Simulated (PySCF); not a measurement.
B(Me)2(OH)(NH3) (C2H10BNO), SMILES CB(C)O.N (of its parts, which are bonded in the computed structure), neutral, multiplicity 1.

Geometry optimised at PBE0-D3(BJ)/def2-SVP. The structure was generated by enumeration; whether it is a known compound was not checked. One conformer was computed; it need not be the lowest.

Level of theory: PySCF with TDA-B3LYP/def2-SVPD.

Vertical excitations. 

```tsv
state	energy (eV)	λ (nm)	f	main pairs
S1	5.61	221	0.036	HOMO→LUMO 99 %
S2	6.01	206	0.043	HOMO−1→LUMO 99 %
S3	6.95	178	0.019	HOMO→LUMO+1 89 %
S4	7.24	171	0.015	HOMO−2→LUMO 64 %, HOMO→LUMO+2 25 %
S5	7.33	169	0.016	HOMO−1→LUMO+1 57 %, HOMO→LUMO+2 21 %, HOMO−2→LUMO 19 %
S6	7.38	168	0.014	HOMO→LUMO+2 51 %, HOMO−1→LUMO+1 31 %, HOMO−2→LUMO 9 %
S7	7.48	166	0.005	HOMO→LUMO+3 93 %
S8	7.73	160	0.015	HOMO−1→LUMO+2 60 %, HOMO−3→LUMO 32 %
S9	7.74	160	0.021	HOMO−3→LUMO 56 %, HOMO−1→LUMO+2 35 %
S10	7.87	158	0.017	HOMO→LUMO+4 84 %
T1	5.50	225	0	HOMO→LUMO 98 %
T2	5.89	210	0	HOMO−1→LUMO 97 %
T3	6.78	183	0	HOMO→LUMO+1 82 %
T4	7.13	174	0	HOMO−2→LUMO 48 %, HOMO→LUMO+2 47 %
```
Triplets are in the Tamm–Dancoff approximation.
